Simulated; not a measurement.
Gas-phase electronic energies from the program, PBE0-D4/def2-TZVP geometries. CCSD(T)/CBS is the MP2 limit (def2-TZVPP, def2-QZVPP) plus CCSD(T) − MP2 in def2-TZVPP, frozen cores. DFT in def2-TZVPP. For Br outer-core shells are correlated without core-valence functions, which leaves a few kJ/mol of doubt a bond. Scalar relativity is left out up to krypton. One conformer a species, not always the lowest.

`N[SiH](F)CF` + `NBCBr` → `N[SiH](Br)CF` + `NBCF`  (redistribution)

| level | ΔE (eV) |
| --- | --- |
| ωB97M-V | 0.91 |
| B2PLYP | 0.96 |
| PBE | 0.84 |
| HF/CBS(def2) | 0.92 |

Task: What does CCSD(T)/CBS give? (Best estimate.)

Result: The calculation gave: +0.99 eV. The listed levels differ from it by -0.08, -0.03, -0.15, -0.07 eV.

Largest T1 diagnostic among the species: 0.012.

In def2-TZVPP, CCSD(T) changes the Hartree–Fock value by +0.10 eV (the triples alone add +0.01 eV) and MP2 changes it by +0.15 eV.

CCSD(T)/CBS has its own doubt, a few kJ/mol and more with outer-core shells, so smaller differences from it don't rank the levels.

Wall-clock times of runs on species here: PBE0-D4/def2-TZVP vibrational analysis (3 runs), 82 s to 2.3 min each. They ran on 2 to 4 threads of Arm Neoverse V1 (where recorded). Some shared hosts; development build.
